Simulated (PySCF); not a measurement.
Input for PySCF:
```python
from pyscf import gto, scf, dft

mol = gto.M(
    atom='''
O     0.484523   -0.403180   -1.805025
Ge    0.018724   -0.021042   -0.095619
Si    0.422201    2.309441   -0.237147
Si    1.550910   -1.267176    1.243766
Si   -2.247370   -0.748916    0.082905
H     0.432818   -1.311524   -2.090731
H     1.824927    2.604933   -0.539882
H    -0.405343    2.966353   -1.251531
H     0.117313    2.950314    1.049489
H     1.507006   -2.704535    0.941809
H     1.210979   -1.110922    2.659079
H     2.940323   -0.835826    1.068744
H    -3.161580   -0.007234   -0.789527
H    -2.387156   -2.170911   -0.261447
H    -2.715003   -0.588743    1.460665
''',
    basis='sto-3g',
    charge=0,
    spin=0,
    verbose=4,
    max_memory=1800,
)

mf = dft.RKS(mol)
mf.xc = 'b3lyp'
mf = mf.density_fit(auxbasis='def2-universal-jkfit')
mf.kernel()
```

### Question
What does this run give for the nuclear repulsion energy, HOMO-LUMO gap, Mulliken (on the basis functions themselves) charges in atom order, total energy?

### Answer

| Quantity | Result |
|---|---|
| nuclear repulsion energy | 659.5759 Eh |
| HOMO-LUMO gap | 6.86 eV |
| Mulliken (on the basis functions themselves) charges in atom order | O1 -0.40, Ge2 0.12, Si3 0.43, Si4 0.41, Si5 0.41, H6 0.18, H7 -0.12, H8 -0.12, H9 -0.13, H10 -0.13, H11 -0.13, H12 -0.12, H13 -0.12, H14 -0.13, H15 -0.13 |
| total energy | -2991.681909 Ha |
